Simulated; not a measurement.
Values are calculated unless marked as measured or tabulated.
Ac III, 87 electrons, occupied as [Rn] 7s1. Level of theory: scalar-relativistic Kohn-Sham, r2SCAN, spin-unpolarised, spherical densities, finite nucleus; meta-GGA in the generalised Kohn-Sham scheme; Fermi nuclear charge, rms radius 5.6697 fm (a radial shooting solver on a logarithmic mesh with Libxc functionals).

Local quantities along the radius. ELF = 1/(1 + alpha^2) is the electron localisation function; alpha = (tau - tau_W)/tau_unif compares the Pauli kinetic energy density with that of the uniform gas; 4 pi r^2 rho is in e/bohr; -r V(r) is the screened charge that the Kohn-Sham potential presents (atomic units); s = |grad rho|/(2 (3 pi^2)^(1/3) rho^(4/3)) is the reduced gradient. tau is taken from the large components.

r (bohr),ELF,alpha,4 pi r^2 rho,-r V(r),s
0.001064,1.000,0.02206,20.18,88.41,0.8993
0.001249,0.999,0.02367,24.91,88.30,0.8366
0.001453,0.999,0.02556,30.27,88.17,0.7862
0.001706,0.999,0.02806,36.90,88.02,0.7420
0.002002,0.999,0.03126,44.63,87.83,0.7062
0.002349,0.999,0.03539,53.46,87.62,0.6781
0.002735,0.998,0.04051,62.83,87.39,0.6583
0.003209,0.998,0.04768,73.55,87.10,0.6443
0.003766,0.997,0.05748,84.83,86.77,0.6373
0.004384,0.995,0.07042,95.61,86.40,0.6369
0.005145,0.992,0.08983,106.4,85.96,0.6432
0.006037,0.986,0.1185,115.7,85.45,0.6562
0.007085,0.974,0.1623,122.8,84.87,0.6754
0.008248,0.951,0.2264,126.6,84.25,0.6979
0.009679,0.900,0.3324,127.1,83.49,0.7226
0.01136,0.800,0.4995,124.3,82.61,0.7402
0.01333,0.641,0.7485,119.3,81.56,0.7357
0.01552,0.476,1.049,114.5,80.43,0.6922
0.01821,0.361,1.330,112.1,79.17,0.5921
0.02137,0.338,1.401,115.3,77.81,0.4556
0.02508,0.406,1.210,125.6,76.19,0.3379
0.02919,0.534,0.9347,140.9,74.58,0.2844
0.03426,0.666,0.7077,158.4,72.66,0.2911
0.0402,0.737,0.5972,170.9,70.50,0.3403
0.0468,0.732,0.6058,172.5,68.24,0.4044
0.05493,0.636,0.7562,162.5,65.62,0.4634
0.06446,0.468,1.067,146.8,62.74,0.4676
0.07564,0.354,1.351,136.8,59.66,0.3733
0.08806,0.389,1.253,140.3,56.62,0.2480
0.1033,0.549,0.9064,154.9,53.36,0.2039
0.1213,0.685,0.6774,165.4,49.84,0.2633
0.1423,0.696,0.6603,156.7,46.10,0.3725
0.1657,0.556,0.8943,131.4,42.38,0.4630
0.1944,0.337,1.404,105.3,38.39,0.4238
0.2281,0.326,1.439,98.81,34.45,0.2236
0.2656,0.526,0.9483,109.4,31.00,0.1504
0.3117,0.696,0.6614,117.1,27.31,0.2347
0.3658,0.705,0.6476,104.3,23.73,0.3776
0.4292,0.564,0.8800,76.32,20.41,0.5182
0.4997,0.363,1.324,52.24,17.54,0.5496
0.5864,0.335,1.410,39.52,15.01,0.4062
0.6881,0.532,0.9386,35.40,12.84,0.3306
0.8075,0.659,0.7194,30.94,10.80,0.4182
0.9401,0.601,0.8150,23.87,9.089,0.5489
1.103,0.435,1.140,16.36,7.490,0.6383
1.295,0.359,1.337,11.43,6.277,0.6015
1.519,0.478,1.044,8.782,5.371,0.5511
1.769,0.647,0.7387,6.888,4.655,0.6272
2.076,0.689,0.6713,4.786,4.053,0.8313
2.436,0.545,0.9138,2.848,3.520,1.122
2.836,0.284,1.588,1.558,3.006,1.403
3.327,0.139,2.487,0.8217,2.816,1.546
3.905,0.183,2.114,0.4687,2.887,1.658
4.582,0.462,1.079,0.2600,2.852,2.188
5.335,0.742,0.5901,0.1229,2.554,3.370
6.26,0.878,0.3727,0.04100,2.199,5.909
7.346,0.920,0.2941,0.009341,1.598,11.52
8.621,0.907,0.3209,0.001379,0.8496,25.38
10.04,0.852,0.4163,0.0001429,1.262,61.54

On this mesh the ELF has minima near r = 0.021, 0.076, 0.23, 0.59, 1.3, 3.3 bohr, which separate the shells, and maxima near 0.040 (0.74), 0.14 (0.70), 0.37 (0.70), 0.81 (0.66), 2.1 (0.69).

Cost: the run behind this needed 0.19 s on one thread (processor not recorded).
